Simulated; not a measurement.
`CC(C)[O][Ge]([Cl])([Cl])[O]C(C)C` at its PBE0-D4/def2-TZVP geometry, where that method's forces vanish. Charge 0, multiplicity 1.

```xyz
25

C    -0.5790    1.0426   -3.1903
C    -0.3810    0.2418   -1.9219
C    -0.7968   -1.2043   -2.0726
O    -1.1838    0.8145   -0.8775
Ge   -0.4258    1.7389    0.3959
Cl   -2.0271    2.3302    1.6598
Cl    0.6151    3.4349   -0.3464
O     0.7854    0.8124    1.2474
C     0.4258   -0.4259    1.8804
C     0.3797   -0.2178    3.3783
C     1.4471   -1.4611    1.4651
H     0.0083    0.6173   -4.0076
H    -0.2698    2.0794   -3.0477
H    -1.6331    1.0323   -3.4772
H     0.6797    0.2773   -1.6358
H    -0.6390   -1.7539   -1.1428
H    -0.2198   -1.6891   -2.8634
H    -1.8569   -1.2632   -2.3300
H    -0.5657   -0.7466    1.5310
H     0.1249   -1.1505    3.8871
H    -0.3658    0.5337    3.6436
H     1.3544    0.1199    3.7382
H     1.4531   -1.5893    0.3812
H     1.2248   -2.4260    1.9266
H     2.4454   -1.1476    1.7789
```

(1) What forces (eV/Å) does PBE-D4/def2-TZVPP give on these atoms in the Gaussian-basis code of the program? (An estimate is asked.)

Results:

(1) Computed: 
```
C1   0.014  0.035 -0.046
C2   0.184 -0.092 -0.192
C3  -0.001 -0.054  0.007
O4  -0.650 -0.165 -0.106
Ge5 -0.077  0.315  0.072
Cl6 -0.342  0.115  0.247
Cl7  0.230  0.343 -0.142
O8   0.663  0.110  0.094
C9  -0.104 -0.233  0.119
C10 -0.023  0.004  0.054
C11  0.024 -0.040 -0.029
H12  0.111 -0.075 -0.172
H13  0.060  0.205  0.017
H14 -0.209  0.001 -0.067
H15  0.227  0.001  0.053
H16  0.030 -0.121  0.180
H17  0.106 -0.104 -0.154
H18 -0.212 -0.022 -0.055
H19 -0.209 -0.077 -0.070
H20 -0.049 -0.179  0.114
H21 -0.145  0.145  0.063
H22  0.193  0.065  0.082
H23  0.008 -0.037 -0.216
H24 -0.033 -0.193  0.087
H25  0.205  0.053  0.062
```

Wall-clock times of runs on this molecule (25 atoms): PBE0-D4/def2-TZVPP single point, 2.2 s; PBE-D4/def2-TZVPP single point, 2.6 s; PBE0-D4/def2-TZVP relaxation, 19 s. They ran on one NVIDIA H100 GPU, with 11 threads of AMD EPYC 7R13. The hosts were shared, so the times are rough. The program was a development build.
